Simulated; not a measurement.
CH₈FNSi, closed shell: at the start structure of a reaction step.

Input (in.yaml):

```yaml
crystal:
  periodic: [false, false, false]
  atoms:
    - {symbol: Si, position_ang: [-1.526443, -0.698796, 0.672842]}
    - {symbol: F, position_ang: [-0.998313, -1.892754, -0.262685]}
    - {symbol: H, position_ang: [-2.577342, -1.290173, 1.530283]}
    - {symbol: H, position_ang: [-2.023659, 0.342643, -0.252107]}
    - {symbol: N, position_ang: [-0.345284, -0.015429, 1.678527]}
    - {symbol: H, position_ang: [1.046632, -0.336828, -1.422422]}
    - {symbol: C, position_ang: [1.430407, 0.682744, -1.440066]}
    - {symbol: H, position_ang: [-0.053351, -0.462410, 2.531535]}
    - {symbol: H, position_ang: [0.365693, 0.596555, 1.313165]}
    - {symbol: H, position_ang: [2.189900, 0.801596, -0.666632]}
    - {symbol: H, position_ang: [1.877126, 0.886634, -2.412635]}
    - {symbol: H, position_ang: [0.614636, 1.386217, -1.269704]}
basis:
  gaussian: {orbitals: def2-TZVPP}
correlation: {method: ccsd_t}
```

Run by:

```bash
dft run in.yaml --threads 4 --pin off --events-out ev --progress --plain --max-ram 9574MiB
```

What the program printed:

```
Functional definition: HF
  name "HF"
  cite "Fock, Z. Phys. 61, 126 (1930) doi:10.1007/BF01340294"
  parent pbe
  exchange = exact_x
  correlation = 0
1427 factors; integrals over basis functions are off by at most 1.0e-3 eV
mean field evaluation 1: about -13208.0763 eV, gradient 4.5e1 eV
mean field evaluation 2: about -13208.2229 eV, gradient 4.6e1 eV
mean field evaluation 4: about -13212.4086 eV, gradient 3.6e0 eV
mean field evaluation 8: about -13212.4601 eV, gradient 2.0e-1 eV
mean field evaluation 16: about -13211.2514 eV, gradient 2.4e1 eV
mean field -13212.46026699 eV, -485.5489590847 hartree, gradient 9.6e-6 eV, S^2 0.000000; 0 other end points of the search recorded, 0 dependent functions left out
8 core orbitals not correlated: weight in the atoms' cores, before any rotation towards them, 1.000 or more for the frozen orbitals, at most 0.000 for the correlated occupied ones
reference -13212.46026699 eV, -485.5489590847 hartree; 14, 14 occupied and 225, 225 virtual orbitals, 1427 factors
second order -21.56842798 eV of doubles, -0.00000000 eV of singles
cycle   1  -22.16483364 eV  change   -6.0e-1 eV  update   9.0e-2
cycle   2  -22.64820164 eV  change   -4.8e-1 eV  update   2.6e-2
cycle   3  -22.75444423 eV  change   -1.1e-1 eV  update   1.3e-2
cycle   4  -22.74694059 eV  change    7.5e-3 eV  update   2.8e-3
cycle   5  -22.74614953 eV  change    7.9e-4 eV  update   1.2e-3
cycle   6  -22.74659851 eV  change   -4.5e-4 eV  update   3.6e-4
cycle   7  -22.74642992 eV  change    1.7e-4 eV  update   1.3e-4
cycle   8  -22.74638996 eV  change    4.0e-5 eV  update   3.9e-5
cycle   9  -22.74639975 eV  change   -9.8e-6 eV  update   1.4e-5
perturbative correction -0.69634140 eV, -0.0255900744 hartree
Total energy: -13235.90300814 eV, -486.4104639317 hartree
```

The lines “mean field evaluation” count trial sets of orbitals through the whole run, from several starts and some on an approximate energy, so they need not fall steadily or lie above the final value.

Time: 2.6 min of wall clock on 4 CPU threads of an Arm Neoverse V1; the host was shared. Peak host memory: 5.2 GiB.
